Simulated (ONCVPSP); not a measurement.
Ra (Z = 88): ONCV pseudisation with LDA (Perdew-Wang 92), scalar-relativistic reference atom.

```
Element                 : radium
Generator               : ONCVPSP 4.0.1
Type                    : optimised norm-conserving Vanderbilt (ONCV)
Functional              : LDA (Perdew-Wang 92)
Relativity              : scalar-relativistic
Frozen core             : [Xe] 4f14 5d10
Valence charge          : 10
Reference configuration : 6s2 6p6 7s1.5 (charge +0.5)
Partial waves           : 6s+7s: rc 2.95 bohr, ncon 4, nbas 7, qcut 4.9 1/bohr, 2 projectors; 6p: rc 2.90 bohr, ncon 3, nbas 8, qcut 4.5 1/bohr, 2 projectors, debl 1.3 Ha; d scattering state at 0.06 Ha: rc 3.20 bohr, ncon 5, nbas 9, qcut 3 1/bohr, 2 projectors, debl 3 Ha
Local potential         : polynomial inside 2.30 bohr (lpopt 5, dvloc0 0 Ha)
Core correction         : none
```

In the d channel the program set the typed energies aside and used 0.050, 3.050 Ha.

Poles of the logarithmic derivatives, all-electron (AE) and pseudo (PS). Narrow ghost or core levels that the grid stepped over were put in at their known energies. s: poles at -1.3, 1.7 (AE) and -1.3, 1.6, 3.1 (PS) Ha. p: poles at -0.5, 2.7 (AE) and -0.5, 2.5, 4.5 (PS) Ha. d: poles at -2.6, 0.4, 3.1 (AE) and 0.4, 3.1 (PS) Ha. Test radii: s 2.99, p 2.95, d 3.25 bohr.

- Cutoffs needed: 6.6 Ha and 8.4 Ha (the cutoffs (Ha) at which the residual kinetic energy of the hardest occupied pseudo-wave falls to 1 and 0.1 mHa per electron)
- Ghost test: no bound ghost flagged; no localised positive-energy state flagged
- Largest excitation error: -2.7 meV (all-electron minus pseudo) for 6s2 6p6 7s0, out of 4 test configurations

Run time: the ONCVPSP run behind this took 5.5 s on one thread (processor not recorded).
